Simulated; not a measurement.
U, 92 electrons, occupied as [Rn] 5f3 6d0.5 7s2 7p0.5 (fractional occupations, a model configuration).

Method: Dirac Kohn-Sham, PBE, spin-unpolarised, spherical densities, point nucleus; open shells fill j = l - 1/2 first; computed with a radial shooting solver on a logarithmic mesh with Libxc functionals.

Energy parts (eV):
part                       energy
total                  -764175.02
kinetic                 937919.42
electron-nucleus      -1974011.30
Hartree                 284941.61
exchange-correlation    -13024.76

Orbitals (lengths in bohr, moments of r in powers of bohr; r(max) is where P^2 peaks):
| orbital | occ. | eigenvalue (eV) | r(max) |
|---|---|---|---|
| 1s1/2 | 2 | -115835.7 | 0.008110 |
| 2s1/2 | 2 | -21632.55 | 0.04851 |
| 2p1/2 | 2 | -20853.40 | 0.03464 |
| 2p3/2 | 4 | -17023.55 | 0.04358 |
| 3s1/2 | 2 | -5460.556 | 0.1369 |
| 3p1/2 | 2 | -5107.781 | 0.1268 |
| 3p3/2 | 4 | -4225.299 | 0.1446 |
| 3d3/2 | 4 | -3669.283 | 0.1112 |
| 3d5/2 | 6 | -3490.365 | 0.1159 |
| 4s1/2 | 2 | -1391.598 | 0.3049 |
| 4p1/2 | 2 | -1232.908 | 0.3009 |
| 4p3/2 | 4 | -1002.860 | 0.3354 |
| 4d3/2 | 4 | -750.9058 | 0.3232 |
| 4d5/2 | 6 | -708.6271 | 0.3331 |
| 4f5/2 | 6 | -377.6031 | 0.2835 |
| 4f7/2 | 8 | -366.5911 | 0.2878 |
| 5s1/2 | 2 | -309.3315 | 0.6342 |
| 5p1/2 | 2 | -247.8772 | 0.6529 |
| 5p3/2 | 4 | -193.5471 | 0.7248 |
| 5d3/2 | 4 | -103.8779 | 0.7841 |
| 5d5/2 | 6 | -95.8333 | 0.8078 |
| 6s1/2 | 2 | -48.3889 | 1.352 |
| 6p1/2 | 2 | -30.6934 | 1.477 |
| 6p3/2 | 4 | -21.8202 | 1.671 |
| 7s1/2 | 2 | -4.6968 | 3.457 |
| 5f5/2 | 3 | -4.4128 | 1.055 |
| 5f7/2 | 0 | -3.5854 | 1.076 |
| 6d3/2 | 0.5 | -3.2371 | 2.319 |
| 6d5/2 | 0 | -2.7162 | 2.443 |
| 7p1/2 | 0.5 | -1.9315 | 4.352 |
| 7p3/2 | 0 | -1.3048 | 5.039 |

The highest occupied level is 7p1/2 at -1.932 eV. The configuration is held as typed, so some empty levels lie below it. Summed over all electrons, <r^2> = 111.5 bohr^2, which gives a Langevin (diamagnetic) susceptibility term of -88.3 x 10^-6 cm^3/mol.

Run on one thread of a shared host, so times are rough (Intel(R) Xeon(R) Platinum 8375C CPU @ 2.90GHz): 0.24 s of CPU time, 0.24 s wall, 15 iterations on 2728 mesh points.
